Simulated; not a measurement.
Born–Oppenheimer molecular dynamics of ClFH7NSn (11 atoms, charge 0, multiplicity 1). It starts at the highest image of a converged band. Of that band: The top lies less than 8 meV above the higher end, about what the thresholds resolve: that end is a shoulder or a very shallow well. A vibrational analysis at the climbing image gives one clearly imaginary mode, 134i cm⁻¹: a first-order saddle point.

Method: RKS LDA/def2-SVP.

- ensemble: NVE (velocity Verlet)
- time step: 0.5 fs
- steps asked: 200
- starting velocities drawn for: 300 K
- seed: 9332

Frames 1 fs apart, positions in Å.

Velocities at 40.0 fs (Å/ps):

```
Sn 0.92 -0.60 0.32
Cl -3.54 0.78 -1.42
H 18.34 28.58 -0.44
H -17.76 1.44 15.05
H 3.14 -30.85 4.64
H 9.03 0.73 -7.90
F 1.80 -0.31 -0.57
H -2.97 2.69 4.74
N -2.44 2.97 0.42
H 13.31 -4.69 -2.54
H -6.50 9.86 3.07
```

```xyz
11
Properties=species:S:1:pos:R:3 time_fs=40.0 energy_less_start_eV=0.131 T=188
Sn -0.742 0.998 -1.509
Cl 1.215 -0.743 -1.219
H -0.422 0.859 -3.204
H -0.179 2.526 -0.863
H -2.442 0.578 -1.393
H -0.165 -0.181 1.228
F -0.959 0.453 0.678
H 1.487 -0.693 0.875
N 0.762 -0.906 1.595
H 0.429 -1.876 1.564
H 1.189 -0.710 2.516
11
Properties=species:S:1:pos:R:3 time_fs=41.0 energy_less_start_eV=0.114 T=202
Sn -0.741 0.997 -1.509
Cl 1.212 -0.742 -1.221
H -0.403 0.887 -3.205
H -0.197 2.526 -0.849
H -2.437 0.548 -1.389
H -0.156 -0.180 1.220
F -0.957 0.453 0.677
H 1.483 -0.693 0.877
N 0.760 -0.903 1.596
H 0.443 -1.881 1.560
H 1.181 -0.700 2.520
11
Properties=species:S:1:pos:R:3 time_fs=42.0 energy_less_start_eV=0.090 T=223
Sn -0.740 0.997 -1.508
Cl 1.208 -0.741 -1.222
H -0.384 0.917 -3.207
H -0.217 2.522 -0.838
H -2.428 0.518 -1.385
H -0.148 -0.177 1.211
F -0.955 0.453 0.676
H 1.477 -0.697 0.874
N 0.758 -0.900 1.597
H 0.461 -1.887 1.554
H 1.169 -0.691 2.523
11
Properties=species:S:1:pos:R:3 time_fs=43.0 energy_less_start_eV=0.064 T=245
Sn -0.739 0.996 -1.508
Cl 1.204 -0.739 -1.224
H -0.363 0.947 -3.209
H -0.239 2.516 -0.829
H -2.415 0.490 -1.381
H -0.143 -0.174 1.201
F -0.954 0.453 0.675
H 1.470 -0.705 0.865
N 0.756 -0.897 1.600
H 0.480 -1.893 1.547
H 1.155 -0.683 2.527
11
Properties=species:S:1:pos:R:3 time_fs=44.0 energy_less_start_eV=0.043 T=263
Sn -0.738 0.995 -1.507
Cl 1.199 -0.738 -1.226
H -0.343 0.978 -3.211
H -0.261 2.508 -0.823
H -2.398 0.463 -1.378
H -0.140 -0.171 1.192
F -0.952 0.453 0.674
H 1.463 -0.715 0.852
N 0.755 -0.893 1.603
H 0.501 -1.895 1.538
H 1.138 -0.676 2.532
11
Properties=species:S:1:pos:R:3 time_fs=45.0 energy_less_start_eV=0.032 T=272
Sn -0.737 0.994 -1.507
Cl 1.195 -0.736 -1.228
H -0.322 1.009 -3.212
H -0.283 2.499 -0.818
H -2.378 0.437 -1.377
H -0.140 -0.168 1.183
F -0.951 0.453 0.673
H 1.455 -0.727 0.837
N 0.754 -0.890 1.607
H 0.522 -1.896 1.530
H 1.121 -0.669 2.538
11
Properties=species:S:1:pos:R:3 time_fs=46.0 energy_less_start_eV=0.035 T=270
Sn -0.736 0.993 -1.506
Cl 1.190 -0.734 -1.230
H -0.301 1.040 -3.211
H -0.306 2.491 -0.814
H -2.356 0.412 -1.377
H -0.144 -0.166 1.175
F -0.949 0.453 0.671
H 1.446 -0.740 0.823
N 0.754 -0.888 1.610
H 0.543 -1.895 1.523
H 1.105 -0.663 2.546
11
Properties=species:S:1:pos:R:3 time_fs=47.0 energy_less_start_eV=0.048 T=259
Sn -0.735 0.992 -1.506
Cl 1.186 -0.732 -1.232
H -0.282 1.070 -3.209
H -0.328 2.484 -0.810
H -2.333 0.387 -1.378
H -0.150 -0.165 1.169
F -0.948 0.454 0.669
H 1.437 -0.750 0.810
N 0.754 -0.886 1.613
H 0.561 -1.892 1.518
H 1.090 -0.656 2.555
11
Properties=species:S:1:pos:R:3 time_fs=48.0 energy_less_start_eV=0.064 T=245
Sn -0.734 0.991 -1.505
Cl 1.181 -0.730 -1.234
H -0.263 1.101 -3.204
H -0.350 2.480 -0.805
H -2.311 0.362 -1.382
H -0.159 -0.166 1.165
F -0.947 0.454 0.668
H 1.426 -0.759 0.802
N 0.754 -0.884 1.617
H 0.577 -1.890 1.515
H 1.077 -0.650 2.565
11
Properties=species:S:1:pos:R:3 time_fs=49.0 energy_less_start_eV=0.076 T=235
Sn -0.733 0.990 -1.504
Cl 1.175 -0.728 -1.236
H -0.245 1.131 -3.197
H -0.370 2.480 -0.800
H -2.289 0.337 -1.387
H -0.169 -0.170 1.163
F -0.946 0.455 0.666
H 1.417 -0.763 0.797
N 0.755 -0.882 1.619
H 0.588 -1.890 1.516
H 1.067 -0.644 2.573
11
Properties=species:S:1:pos:R:3 time_fs=50.0 energy_less_start_eV=0.077 T=234
Sn -0.731 0.989 -1.504
Cl 1.170 -0.725 -1.239
H -0.229 1.159 -3.188
H -0.390 2.484 -0.794
H -2.271 0.311 -1.394
H -0.180 -0.176 1.165
F -0.945 0.456 0.664
H 1.408 -0.762 0.797
N 0.757 -0.880 1.622
H 0.596 -1.891 1.521
H 1.059 -0.639 2.580
11
Properties=species:S:1:pos:R:3 time_fs=51.0 energy_less_start_eV=0.066 T=244
Sn -0.730 0.988 -1.503
Cl 1.165 -0.723 -1.241
H -0.214 1.188 -3.177
H -0.409 2.491 -0.787
H -2.256 0.284 -1.403
H -0.191 -0.185 1.168
F -0.945 0.458 0.661
H 1.402 -0.756 0.801
N 0.758 -0.879 1.625
H 0.599 -1.894 1.529
H 1.055 -0.634 2.583
```

Of the whole run (100 fs, mean temperature of the second half 219 K): The conserved energy stayed within 0.052 meV per atom of its start (net change 0.016 meV per atom), so the integration is sound. A run of 0.1 ps of so small a system gives no equilibrium averages. The orbitals stay closed-shell, which can raise the energy where a bond breaks towards radicals; this wasn't checked here.

The run took 4.5 min on 2 threads of Arm Neoverse V1, on a shared host, peak memory 0.14 GiB.
